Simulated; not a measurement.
Polarisability of the germanium ion Ge3+, [Ar] 3d10 4s1, at imaginary frequency. Method: scalar-relativistic Kohn-Sham, LDA (Slater exchange, Perdew-Wang correlation), spin-polarised, spherical densities, finite nucleus; open shells are filled with parallel spins first; Fermi nuclear charge, rms radius 4.0742 fm; computed with a radial shooting solver on a logarithmic mesh with Libxc functionals. Response by self-consistent Sternheimer equations with the Hartree and adiabatic LDA kernel, the relativistic mass of each level held fixed and spin-orbit coupling left out.

| w (hartree) | alpha1(iw) (bohr^3) | alpha2(iw) (bohr^5) |
|---|---|---|
| 0.00266 | 5.645 | 10.82 |
| 0.0143 | 5.640 | 10.82 |
| 0.0360 | 5.610 | 10.80 |
| 0.0697 | 5.517 | 10.76 |
| 0.118 | 5.295 | 10.64 |
| 0.186 | 4.863 | 10.39 |
| 0.280 | 4.175 | 9.903 |
| 0.413 | 3.299 | 9.020 |
| 0.605 | 2.414 | 7.616 |
| 0.892 | 1.681 | 5.740 |
| 1.35 | 1.139 | 3.745 |
| 2.12 | 0.7431 | 2.096 |
| 3.59 | 0.4376 | 0.9994 |
| 6.94 | 0.2001 | 0.3749 |
| 17.5 | 0.05090 | 0.08009 |

Static values: alpha1 = 5.645 bohr^3 (0.8366 angstrom^3; uncoupled 7.559), alpha2 = 10.82 bohr^5, alpha3 = 46.10 bohr^7. C6 = 13.65, C8 = 167.7, triple-dipole C9 = 51.21 atomic units. One-pole (London) frequency 4 C6 / (3 alpha1^2) = 0.571 hartree, against 1.527 for minus the highest occupied eigenvalue.

The calculation behind this needed 0.78 s (wall time) on one thread (processor not recorded).
